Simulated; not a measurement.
Q: The mean radii <r> (bohr) of the occupied orbitals of an atom or ion are listed with their occupations. All-electron calculation, non-relativistic Kohn-Sham, LDA (Slater exchange, Perdew-Wang correlation), spin-unpolarised, spherical densities, point nucleus. Program: a radial shooting solver on a logarithmic mesh with Libxc functionals.

orbital  occ.      <r>
1s          2  0.01627
2s          2  0.06801
2p          6  0.05733
3s          2   0.1671
3p          6   0.1582
3d         10   0.1369
4s          2   0.3282
4p          6   0.3234
4d          6   0.3101

Name the element and its charge.

A: Z = 93, neptunium, charge +51: Np51+ in [Kr] 4d6. The 1s radius gives Z: for a bare nucleus <r> = 1.5/Z, 0.01613 bohr for Z = 93, and screening makes it slightly larger (0.01627 here). The occupations add up to 42, and the charge is Z minus that.

Time and hardware: the run behind this took 0.06 s of wall time on one thread (processor not recorded).
